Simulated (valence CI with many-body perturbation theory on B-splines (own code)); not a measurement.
Which ion has this spectrum?

A relativistic CI+MBPT calculation for an atom or ion with 31 electrons gives these levels (eV):

```
  J  Parity       E     g
1/2     odd    0.00  0.65
1/2    even  173.07  2.05
3/2     odd  500.78  1.32
3/2    even  651.48  1.62
5/2    even  665.18  1.33
3/2    even  682.66  1.01
1/2    even  685.40  1.29
3/2    even  760.61  0.80
3/2     odd  854.63  1.31
5/2    even  856.41  1.19
3/2     odd  898.07  0.51
5/2     odd  911.23  1.01
1/2     odd  931.20  0.42
3/2     odd  935.23  1.24
```

The energies are calculated, and their last digits are not significant.

(1) Which is it?
A. No71+
B. Md70+
C. Es68+
D. Fm69+

Answers

(1) D. Fm69+, ground level (4s^2 4p1/2) J=1/2.

Run time: the calculation behind this took 2 min of wall time on one thread of Arm Neoverse V1. The host was shared with other jobs.
